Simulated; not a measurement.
All-electron atom: B2+ in [He] 3d1 (not the ground configuration). All-electron calculation, non-relativistic Kohn-Sham, SCAN, spin-unpolarised, spherical densities, point nucleus; meta-GGA in the generalised Kohn-Sham scheme; without spin polarisation the odd electron is poorly described. Program: a radial shooting solver on a logarithmic mesh with Libxc functionals.

Unscreened Slater integrals over Kohn-Sham orbitals (cm^-1).

integral,value
"F0(3d,3d)",54415
"F2(3d,3d)",28727
"F4(3d,3d)",18736
"F0(3d,1s)",70254
"G2(3d,1s)",127.23
"F0(1s,1s)",636210

Derived for the open shells (J is the average intra-shell exchange parameter used in DFT+U). 3d: Racah B = F2/49 - 5 F4/441 = 373.8 cm^-1, C = 35 F4/441 = 1487 cm^-1, C/B = 3.98, F4/F2 = 0.652, J = (F2 + F4)/14 = 3390 cm^-1.

Timing: the run behind this took 0.09 s on one thread (processor not recorded).
